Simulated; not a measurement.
C3H9BSi can be A, `BC(=C)C[SiH3]`, or B, `CC1([SiH3])BC1`.

Isolated molecules relaxed with PBE0-D4/def2-TZVP; ΔE leaves out vibrations. CCSD(T)/CBS is the MP2 limit (def2-TZVPP, def2-QZVPP) plus CCSD(T) − MP2 in def2-TZVPP, frozen cores. DFT in def2-TZVPP. B3LYP here is the variant with VWN-RPA as its local correlation; programs differ in this. Each species was taken in one conformer, which may not be the lowest.

A:

Z-matrix (Å, degrees):
```
C
Si 1 1.884
C 1 1.500 2 110.3
H 1 1.094 2 107.6 3 -121.0
H 1 1.095 2 108.2 3 122.9
H 2 1.488 1 111.0 3 173.9
H 2 1.488 1 109.8 3 53.4
H 2 1.487 1 109.5 3 -65.7
C 3 1.344 1 121.5 2 99.0
B 3 1.542 1 121.2 2 -80.4
H 9 1.089 3 122.6 1 2.1
H 9 1.084 3 120.6 1 -178.1
H 10 1.197 3 119.2 1 177.8
H 10 1.198 3 121.3 1 -3.2
```

B:

Z-matrix (Å, degrees):
```
C
C 1 1.519
H 1 1.094 2 111.3
H 1 1.093 2 111.4 3 119.8
H 1 1.095 2 111.3 3 -119.6
Si 2 1.858 1 115.3 3 -179.4
B 2 1.518 1 121.8 3 -31.8
C 2 1.553 1 119.5 3 38.5
H 6 1.488 2 110.7 1 54.8
H 6 1.490 2 109.9 1 175.0
H 6 1.491 2 110.6 1 -65.6
H 7 1.185 2 148.4 1 -65.2
H 8 1.090 2 116.7 1 -4.1
H 8 1.087 2 118.7 1 135.2
```

Which isomer does CCSD(T)/CBS put lower? Give the gap. (An estimate is asked.)

Computed: A, by 10.1 kcal/mol.

Give E(B) − E(A) in kcal/mol with r2SCAN-D4, B3LYP, B2PLYP, HF/def2-TZVPP, ωB97M-V, B3LYP-D4, PBE0-D4. (Estimate.)

The calculation gave: r2SCAN-D4 6.9, B3LYP 11.7, B2PLYP 11.1, HF/def2-TZVPP 15.1, ωB97M-V 7.9, B3LYP-D4 11.6, PBE0-D4 5.8. None reverses the order clearly.

Largest T1 diagnostic: 0.011.

In def2-TZVPP, CCSD(T) changes the Hartree–Fock value by −4.3 kcal/mol (the triples alone add +0.2 kcal/mol) and MP2 changes it by −6.7 kcal/mol. From PBE to PBE0 (25 % exact exchange), in def2-TZVPP and without D4, E(B) − E(A) moves by −0.9 kcal/mol.

Wall times of runs on species here (14 atoms): PBE0-D4/def2-TZVPP single point (2 runs), 2.1 to 6.5 s each; B97M-V/def2-TZVPP single point, 4.7 s; r2SCAN-D4/def2-TZVPP single point (2 runs), 2.9 to 8 s each; PBE0-D4/def2-TZVP relaxation (2 runs), 25 to 51 s each; MP2/def2-QZVPP single point (2 runs), 35 to 48 s each; CCSD(T)/def2-TZVPP single point (2 runs), 2.5 to 4 min each. They ran on 4 threads of Arm Neoverse V2 or Intel Xeon 6975P-C. The hosts were shared, and the program was a development build.
